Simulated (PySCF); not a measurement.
C4H4BN, SMILES C#CB1C=NC1. Atoms are numbered in the order given.

```xyz
10

C      2.7154    -0.0100     0.3087
C      1.5210    -0.1037     0.0820
B      0.0465    -0.2606    -0.2215
C     -0.9615     0.6148    -0.9951
N     -1.7762     0.5161     0.0175
C     -1.2013    -0.7374     0.6420
H      3.7681     0.0727     0.5092
H     -1.0725     1.3720    -1.7810
H     -1.7619    -1.6127     0.2893
H     -1.1744    -0.7237     1.7425
```

Geometry optimised at B3LYP-D3(BJ)/def2-SVP. This is a generated structure with no PubChem entry under its InChIKey; it may be hypothetical.

Calculation: PBE/pcSseg-1 (PySCF).

GIAO shieldings, no solvent; atoms listed in one row are averaged. δ = σ(ref) − σ: ¹³C against TMS (σ = 182.0 ppm); ¹¹B against BF3 (σ = 83.9 ppm); ¹⁵N against NH3 (σ = 267.0 ppm); ¹H against TMS (σ = 31.49 ppm), references at their B3LYP-D3(BJ)/def2-TZVP geometries, non-relativistic.

Computed chemical shifts:
```tsv
nucleus	atoms	count	δ (ppm)
¹³C	C4	1	220.0
¹³C	C1	1	117.0
¹³C	C2	1	92.0
¹³C	C6	1	71.3
¹¹B	B3	1	11.2
¹⁵N	N5	1	475.2
¹H	H8	1	9.85
¹H	H9	1	4.48
¹H	H10	1	3.92
¹H	H7	1	3.77
```
